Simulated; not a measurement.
Reactions of `CN(C)[SiH](O)O`.

Calculated with an electronic-structure code (gas phase, PBE0-D4/def2-TZVP geometries, no zero-point term in ΔE). CBS: MP2 limit from def2 TZ/QZ plus the TZ coupled-cluster correction, frozen cores. This one scheme is used for every species. Functionals use def2-TZVPP. B3LYP here is the variant with VWN-RPA as its local correlation; programs differ in this. Elements past krypton have def2 core potentials. For Br, Ga, In outer-core shells are correlated without core-valence functions, which leaves a few kJ/mol of doubt a bond. Scalar relativity is left out up to krypton. Each species was taken in one conformer, which may not be the lowest.

```
                                                                      reaction  B3LYP-D4 (kJ/mol)  CCSD(T)/CBS(def2) (kJ/mol)
         `CN(C)[SiH](O)O` + `S[SiH2]Cl` → `O[SiH](O)S[SiH2]Cl` + dimethylamine                 -1                          -2
           `CN(C)[SiH](O)O` + `[SiH3]Cl` → `O[SiH](O)[SiH2]Cl` + dimethylamine                 85                          89
                       `CN(C)[SiH](O)O` + `NC(N)O` → `CNC(N)O` + `CN[SiH](O)O`                 -3                          -4
   `CN(C)[SiH](O)O` + `N[Si](F)(F)F` → `O[SiH](O)N[Si](F)(F)F` + dimethylamine                -13                         -11
`CN(C)[SiH](O)O` + `[OH][Ga]([OH])[Br]` → `C[O][Ga]([OH])[Br]` + `CN[SiH](O)O`                 28                          32
           `CN(C)[SiH](O)O` + `O[SiH2]F` → `O[SiH](O)O[SiH2]F` + dimethylamine                -64                         -64
`CN(C)[SiH](O)O` + `[OH][In]([OH])[OH]` → `C[O][In]([OH])[OH]` + `CN[SiH](O)O`                 33                          36
       `CN(C)[SiH](O)O` + `C[SiH](O)O` → `C[SiH](O)O[SiH](O)O` + dimethylamine                -72                         -71
                                  `CN(C)[SiH](O)O` + H₂ → `CN(C)[SiH2]O` + H₂O                 98                          97
                     `CN(C)[SiH](O)O` + `N=C(O)O` → `CN=C(O)O` + `CN[SiH](O)O`                  0                          -1
```

Largest T1 diagnostic: 0.017, for `[OH][In]([OH])[OH]`.

Wall times of runs on species here (2 to 15 atoms): PBE0-D4/def2-TZVPP single point (24 runs), 0.05 to 15 s each on 2 to 4 threads, plus one NVIDIA H100 GPU for 3 of the runs; PBE0-D4/def2-TZVP vibrational analysis (17 runs), 0.15 s to 9.2 min each on 2 to 4 threads, plus one NVIDIA H100 GPU for 3 of the runs. They ran on various AMD EPYC, Arm Neoverse and Intel Xeon processors (where recorded). Some hosts and some GPUs were shared with other jobs. The program was a development build.
